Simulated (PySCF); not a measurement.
Isomers of C3H12N2OSi, mass 120.072 u with the commonest isotopes. Method used: CAM-B3LYP/def2-SVPD in PySCF (dipole) on a GFN2-xTB geometry, gas phase. One conformer each, none proved a minimum here; rigid rotors.

Problem. Order these by radius of gyration √(Σ m r²/M), smallest first.
A. `[CH3:1][NH:2][Si@@H:3]([OH:4])[N:5]([CH3:6])[CH3:7]` with C1–N2–Si3–O4 55°, N2–Si3–O4–H 53°, N2–Si3–N5–C6 -158°
B. `[CH3:1][CH2:2][NH:3][Si@@H:4]([OH:5])[NH:6][CH3:7]` with C1–C2–N3–Si4 -80°, C2–N3–Si4–O5 177°, N3–Si4–O5–H 58°, N3–Si4–N6–C7 -173°
C. `[CH3:1][CH2:2][CH2:3][O:4][SiH:5]([NH2:6])[NH2:7]` with C1–C2–C3–O4 -65°, C2–C3–O4–Si5 162°, C3–O4–Si5–N6 68°, O4–Si5–N6–H 171° and -53°, O4–Si5–N7–H -21° and -155°

Solution. A (1.977 Å), B (2.099 Å), C (2.166 Å).

Problem. Order these by out-of-plane moment Σ m c² = (Ia + Ib − Ic)/2, smallest first.
A. `[CH3:1][CH2:2][O:3][Si@H:4]([NH2:5])[NH:6][CH3:7]` with C1–C2–O3–Si4 -179°, C2–O3–Si4–N5 49°, O3–Si4–N5–H -174° and 50°, O3–Si4–N6–C7 -179°
B. `[CH3:1][NH:2][Si@@H:3]([OH:4])[N:5]([CH3:6])[CH3:7]` with C1–N2–Si3–O4 55°, N2–Si3–O4–H 53°, N2–Si3–N5–C6 -158°
C. `[CH3:1][O:2][CH2:3][CH2:4][SiH:5]([NH2:6])[NH2:7]` with C1–O2–C3–C4 176°, O2–C3–C4–Si5 -49°, C3–C4–Si5–N6 85°, C4–Si5–N6–H -47° and 179°, C4–Si5–N7–H -45° and -179°
D. `[CH3:1][CH2:2][CH2:3][O:4][SiH:5]([NH2:6])[NH2:7]` with C1–C2–C3–O4 -65°, C2–C3–O4–Si5 162°, C3–O4–Si5–N6 68°, O4–Si5–N6–H 171° and -53°, O4–Si5–N7–H -21° and -155°
E. `[CH3:1][CH2:2][NH:3][Si@@H:4]([OH:5])[NH:6][CH3:7]` with C1–C2–N3–Si4 -80°, C2–N3–Si4–O5 177°, N3–Si4–O5–H 58°, N3–Si4–N6–C7 -173°

Solution. B (16.39 u·Å²), D (20.21 u·Å²), C (26.53 u·Å²), A (29.30 u·Å²), E (30.06 u·Å²).

Problem. Order these by rotational constant B, smallest first.
A. `[CH3:1][NH:2][Si@@H:3]([OH:4])[N:5]([CH3:6])[CH3:7]` with C1–N2–Si3–O4 55°, N2–Si3–O4–H 53°, N2–Si3–N5–C6 -158°
B. `[CH3:1][CH2:2][CH2:3][O:4][SiH:5]([NH2:6])[NH2:7]` with C1–C2–C3–O4 -65°, C2–C3–O4–Si5 162°, C3–O4–Si5–N6 68°, O4–Si5–N6–H 171° and -53°, O4–Si5–N7–H -21° and -155°
C. `[CH3:1][O:2][CH2:3][CH2:4][SiH:5]([NH2:6])[NH2:7]` with C1–O2–C3–C4 176°, O2–C3–C4–Si5 -49°, C3–C4–Si5–N6 85°, C4–Si5–N6–H -47° and 179°, C4–Si5–N7–H -45° and -179°
D. `[CH3:1][CH2:2][NH:3][Si@@H:4]([OH:5])[NH:6][CH3:7]` with C1–C2–N3–Si4 -80°, C2–N3–Si4–O5 177°, N3–Si4–O5–H 58°, N3–Si4–N6–C7 -173°

Solution. B (1098 MHz), C (1173 MHz), D (1225 MHz), A (1483 MHz).

```json
{"SMILES": "CCCO[SiH](N)N", "point group": "C1", "Ia (u·Å²)": "123.52", "Ib (u·Å²)": "460.11", "Ic (u·Å²)": "543.20", "κ": "-0.89", "μa (D)": "0.63", "μb (D)": "1.55", "μc (D)": "0.07"}
{"SMILES": "CCO[Si@H](N)NC", "point group": "C1", "Ia (u·Å²)": "123.79", "Ib (u·Å²)": "459.77", "Ic (u·Å²)": "524.97", "κ": "-0.91", "μa (D)": "0.59", "μb (D)": "0.59", "μc (D)": "1.55"}
{"SMILES": "CCN[Si@@H](O)NC", "point group": "C1", "Ia (u·Å²)": "146.54", "Ib (u·Å²)": "412.71", "Ic (u·Å²)": "499.13", "κ": "-0.83", "μa (D)": "0.92", "μb (D)": "1.20", "μc (D)": "0.79"}
{"SMILES": "COCC[SiH](N)N", "point group": "C1", "Ia (u·Å²)": "123.07", "Ib (u·Å²)": "430.98", "Ic (u·Å²)": "500.99", "κ": "-0.89", "μa (D)": "0.97", "μb (D)": "0.33", "μc (D)": "0.07"}
{"SMILES": "CN[Si@@H](O)N(C)C", "point group": "C1", "Ia (u·Å²)": "144.80", "Ib (u·Å²)": "340.70", "Ic (u·Å²)": "452.71", "κ": "-0.69", "μa (D)": "0.17", "μb (D)": "1.53", "μc (D)": "0.73"}
```

Run times: 5 timed runs behind this (TDDFT CAM-B3LYP/def2-SVPD; inputs of 19 atoms) needed 78 to 90 s of wall time each (median 87 s), on one thread of various Arm Neoverse and Intel Xeon processors. The hosts were shared with other jobs, which can slow a run.
